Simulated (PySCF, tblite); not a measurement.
Isomers of C6H16NP, one GFN2-xTB conformer each. Single-point energies are computed at PBE0/pcSseg-1 (PySCF, gas phase, no added dispersion term), electronic only.

| SMILES | GFN2-xTB relative energy (kcal/mol) |
| --- | --- |
| CN=P(C)(C)C(C)C | 0.0 |
| CCP(C)CN(C)C | 1.3 |

Conformers: `[CH3:1][N:2]=[P:3]([CH3:4])([CH3:5])[CH:6]([CH3:7])[CH3:8]` with N2–P3–C6–C7 -62°; `[CH3:1][CH2:2][P:3]([CH3:4])[CH2:5][N:6]([CH3:7])[CH3:8]` with C1–C2–P3–C4 -78°, C2–P3–C5–N6 -63°, P3–C5–N6–C7 168°.

Problem. What does PBE0/pcSseg-1 give for the same structures?

Solution. 
```json
{"SMILES": "CCP(C)CN(C)C", "PBE0/pcSseg-1 E (Eh)": "-633.81973", "PBE0/pcSseg-1 (kcal/mol)": "0.0", "GFN2-xTB (kcal/mol)": "1.3", "point group": "C1"}
{"SMILES": "CN=P(C)(C)C(C)C", "PBE0/pcSseg-1 E (Eh)": "-633.81910", "PBE0/pcSseg-1 (kcal/mol)": "0.4", "GFN2-xTB (kcal/mol)": "0.0", "point group": "near Cs"}
```

GFN2-xTB puts CN=P(C)(C)C(C)C lowest instead. Neighbours under 2.5 kcal/mol apart (CCP(C)CN(C)C and CN=P(C)(C)C(C)C) can change places with a better method, another conformer or zero-point energy.

Problem. Which frontier levels, dipoles and rotational constants go with these structures?

Solution. 
```tsv
SMILES	HOMO (eV, PBE0/pcSseg-1)	LUMO (eV)	dipole (D)	A, B, C (MHz)
CCP(C)CN(C)C	-6.11	1.13	1.26	2529, 962.5, 856.2
CN=P(C)(C)C(C)C	-5.62	0.94	2.86	1894, 1299, 1231
```

Problem. What happens when harmonic zero-point energies from GFN2-xTB frequencies are added?

Solution. 
```tsv
SMILES	ZPE (kcal/mol)	electronic (kcal/mol)	with ZPE (kcal/mol)
CCP(C)CN(C)C	132.0	0.0	1.2
CN=P(C)(C)C(C)C	130.4	0.4	0.0
```

The zero-point energies span 1.6 kcal/mol. CN=P(C)(C)C(C)C becomes the lowest.

Wall times with 24 atoms in the input, where recorded: PBE0/pcSseg-1 NMR shielding in PySCF (2 runs), 44 s to 2.1 min each. They ran on one thread of Arm Neoverse V1 (where recorded). The times give a sense of scale. Some hosts were shared with other jobs, which can slow a run.
